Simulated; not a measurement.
Hs XXXIV, 75 electrons, occupied as [Xe] 4f14 5d(3/2: 3, 5/2: 4) (the NIST ground configuration). Calculated with a radial shooting solver on a logarithmic mesh with Libxc functionals: Dirac Kohn-Sham, PBE, spin-unpolarised, spherical densities, finite nucleus; Fermi nuclear charge, rms radius 5.97 fm (estimated from 0.836 A^(1/3) + 0.57 fm).

X-ray form factor f0, the Fourier transform of the density (f0(0) = 75):

sin(theta)/lambda (1/angstrom),f0 (electrons)
0.05,74.857
0.1,74.431
0.15,73.731
0.2,72.771
0.25,71.573
0.3,70.160
0.4,66.802
0.5,62.939
0.6,58.819
0.8,50.644
1,43.456
1.25,36.362
1.5,30.988
2,23.177

Run time: the calculation behind this took 0.15 s of wall time on one thread (processor not recorded).
